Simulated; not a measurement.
Results of a calculation; reference values are marked as such.
Cu+, configuration [Ne] 3s2 3p5 3d10 4p1 (not the ground configuration). Level of theory: scalar-relativistic Kohn-Sham, Wu-Cohen GGA, spin-polarised, spherical densities, finite nucleus; open shells are filled with parallel spins first; Fermi nuclear charge, rms radius 3.8823 fm (a radial shooting solver on a logarithmic mesh with Libxc functionals).

Unscreened Slater integrals over Kohn-Sham orbitals (eV). They are taken over the spin-up orbitals.

F0(4p,4p): 8.0241
F2(4p,4p): 4.1911
F0(4p,3d): 10.414
F2(4p,3d): 2.0587
G1(4p,3d): 0.89869
G3(4p,3d): 0.72006
F0(4p,3p): 10.562
F2(4p,3p): 1.6018
G0(4p,3p): 0.37490
G2(4p,3p): 0.42216
F0(4p,3s): 10.587
G1(4p,3s): 0.42302
F0(3d,3d): 27.701
F2(3d,3d): 12.599
F4(3d,3d): 7.7980
F0(3d,3p): 30.103
F2(3d,3p): 14.055
G1(3d,3p): 17.367
G3(3d,3p): 10.500
F0(3d,3s): 30.694
G2(3d,3s): 13.133
F0(3p,3p): 33.161
F2(3p,3p): 16.539
F0(3p,3s): 33.853
G1(3p,3s): 22.383
F0(3s,3s): 34.609

Derived for the open shells (J is the average intra-shell exchange parameter used in DFT+U). 3p: J = F2/5 = 3.308 eV. 4p: J = F2/5 = 0.8382 eV.

Run time: the run behind this took 0.24 s of wall time on one thread (processor not recorded).
